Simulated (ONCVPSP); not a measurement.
# Pseudopotential generation for Li (Z = 3): ONCV, PBEsol, scalar-relativistic.

Input for ONCVPSP 4.0.1:

```
# ATOM AND REFERENCE CONFIGURATION
# atsym  z   nc   nv     iexc    psfile
  Li 3.00    1    1  -116133      upf
#
#   n    l    f
    1    0    2.00
    2    0    1.00
#
# PSEUDOPOTENTIAL AND OPTIMIZATION
# lmax
    2
#
#   l,   rc,      ep,       ncon, nbas, qcut
    0    2.95    0.00    4    9    2.00
    1    2.95    0.19    3    7    2.70
    2    3.70    0.17    4    8    2.40
#
# LOCAL POTENTIAL
# lloc, lpopt,  rc(5),   dvloc0
    0    5    2.95    0.00
#
# VANDERBILT-KLEINMAN-BYLANDER PROJECTORs
# l, nproj, debl
    0    0    1.90
    1    2    2.50
    2    2    0.90
#
# MODEL CORE CHARGE
# icmod, fcfact, rcfact
    0    0.00    0.00
#
# LOG DERIVATIVE ANALYSIS
# epsh1, epsh2, depsh
   -2.00    5.00    0.02
#
# OUTPUT GRID
# rlmax, drl
    6.00    0.01
#
# TEST CONFIGURATIONS
# ncnf
    2
# nvcnf
#   n    l    f
    1
    2    0    0.50
#
    2
    2    0    0.00
    2    1    1.00
#
```

Command:

```bash
oncvpsp.x < Li.dat > Li.out
```

Output (shortened: citation, most of the input echo, consistency checks and plot data are left out):

```
ONCVPSP  (Optimized Norm-Conservinng Vanderbilt PSeudopotential)
scalar-relativistic version 4.0.1

#   n    l    f        energy (Ha)
    1    0    2.00    -1.8879180E+00
    2    0    1.00    -1.0370434E-01

Reference configufation results
  iterations    20
  all-electron total energy (Ha)   -7.38781492D+00

Begin loop to  construct optimized pseudo wave functions
and semi-local pseudopoentials for all angular momenta

Calculating optimized projector #   1

 for l=   0

    Fraction of norm inside rc  0.308185
    Optimizing pswf for qcut=   1.99 a_B^-1,  ecut=   1.99 Ha
    Residual kinetic energy error=  3.94D-04 Ha

    Energy error per electron        Cutoff
         Ha          eV             Ha
         0.01000     0.27211        0.29
         0.00100     0.02721        1.49
         0.00010     0.00272        5.82
         0.00001     0.00027       24.94

WARNING wellstate: moderately localized bound state found for n= 2 l=  1
WARNING scattering state with energy  0.05000000
WARNING will be used for the first projector

   Wellstate for l =  1  n =  2
     eigenvalue =   0.0500
     asymptotic potential =   0.5500
     half-point radius =  4.7150

   Wellstate for l =  1  n =  5
     eigenvalue =   2.5500
     asymptotic potential =   3.0500
     half-point radius =  4.8247

Calculating optimized projector #   1

 for l=   1

    Fraction of norm inside rc  0.543091
    Optimizing pswf for qcut=   2.70 a_B^-1,  ecut=   3.65 Ha
    Residual kinetic energy error=  2.74D-04 Ha

    Energy error per electron        Cutoff
         Ha          eV             Ha
         0.01000     0.27211        1.51
         0.00100     0.02721        2.96
         0.00010     0.00272        5.74
         0.00001     0.00027       19.16

Calculating optimized projector #   2

 for l=   1

    Fraction of norm inside rc  0.252584
    Optimizing pswf for qcut=   2.70 a_B^-1,  ecut=   3.65 Ha
    Residual kinetic energy error=  3.49D-01 Ha

    Energy error per electron        Cutoff
         Ha          eV             Ha
         0.01000     0.27211        8.46
         0.00100     0.02721       25.28
         0.00010     0.00272       44.48
         0.00001     0.00027       95.23

   Wellstate for l =  2  n =  3
     eigenvalue =   0.1700
     asymptotic potential =   0.6700
     half-point radius =  7.2678

   Wellstate for l =  2  n =  5
     eigenvalue =   1.0700
     asymptotic potential =   1.5700
     half-point radius =  7.1771

Calculating optimized projector #   1

 for l=   2

    Fraction of norm inside rc  0.242711
    Optimizing pswf for qcut=   2.40 a_B^-1,  ecut=   2.88 Ha
    Residual kinetic energy error=  9.79D-06 Ha

    Energy error per electron        Cutoff
         Ha          eV             Ha
         0.01000     0.27211        0.68
         0.00100     0.02721        1.03
         0.00010     0.00272        2.17
         0.00001     0.00027        2.86

Calculating optimized projector #   2

 for l=   2

    Fraction of norm inside rc  0.255000
    Optimizing pswf for qcut=   2.40 a_B^-1,  ecut=   2.88 Ha
    Residual kinetic energy error=  1.15D-03 Ha

    Energy error per electron        Cutoff
         Ha          eV             Ha
         0.01000     0.27211        2.19
         0.00100     0.02721        3.12
         0.00010     0.00272        7.22
         0.00001     0.00027       19.61

Construct Vanderbilt / Kleinmman-Bylander projectors

B matrix Hermiticity error, ll=   1
   1   2   -1.8810E-05

  Orthonormal projector coefficients -1.4723E+00 -6.2977E-01

B matrix Hermiticity error, ll=   2
   1   2   -6.0536E-06

  Orthonormal projector coefficients -4.4167E-01  1.5502E-01

Pseudoatom total energy   -0.187990

Diagnostic tests using Vanderbilt-Kleinman-Bylander pseudopotentials
  1 or more projectors used as specified by nproj input data

   l    rcore       rmatch      e in        delta e   norm test  slope test

   0   2.9611512   3.0510582  -0.1037043  -0.0000001   1.0000001   0.9999911

   1   2.9611512   3.0510582   0.0500000  -0.0000310   0.9999812   0.9999812
   1   2.9611512   3.0510582   2.5500000   0.0000943   0.9996299   0.9996299

   2   3.7169255   3.8297794   0.1700000   0.0000007   1.0000069   1.0000069
   2   3.7169255   3.8297794   1.0700000   0.0000016   1.0000145   1.0000145

 Testing for bound ghosts
   n   l    E NL Schr. Eq   E Basis Diag.   E Cutoff

   2   1       -0.038799       -0.026341     25.22

 Testing for highly-localized positive-energy ghosts
       l    <radius>/rc     E Basis Diag.   E Cutoff

Test configuration 0

   n   l     f        eae           eps        diff
   1   0  2.0000   -1.88791799
   2   0  1.0000   -0.10370434   -0.10370445   -1.06D-07

    Total energies and differences
      AE_ref= -7.38781492D+00  AE_tst= -7.38781492D+00  dif=  0.00D+00
      PS_ref= -1.87990444D-01  PS_tst= -1.87990444D-01  dif= -1.11D-16
      PSP excitation error=  1.11D-16

Test configuration 1

   n   l     f        eae           eps        diff
   1   0  2.0000   -2.03020864
   2   0  0.5000   -0.19286282   -0.19227506    5.88D-04

    Total energies and differences
      AE_ref= -7.38781492D+00  AE_tst= -7.31383449D+00  dif=  7.40D-02
      PS_ref= -1.87990444D-01  PS_tst= -1.14105069D-01  dif=  7.39D-02
      PSP excitation error=  9.51D-05

Test configuration 2

psatom: WARNING lschvkbb convergence error n,l,iter=   2   1   2
ea(ii),et,emin,emax -1.711927E-01 -1.540734E-01 -1.540734E-01 -1.540734E-01
run_config: WARNING for fully non-local PS atom, stg. 2
 WARNING no output for configuration 3
```

The run took about 2.3 s on one core of a shared server CPU.
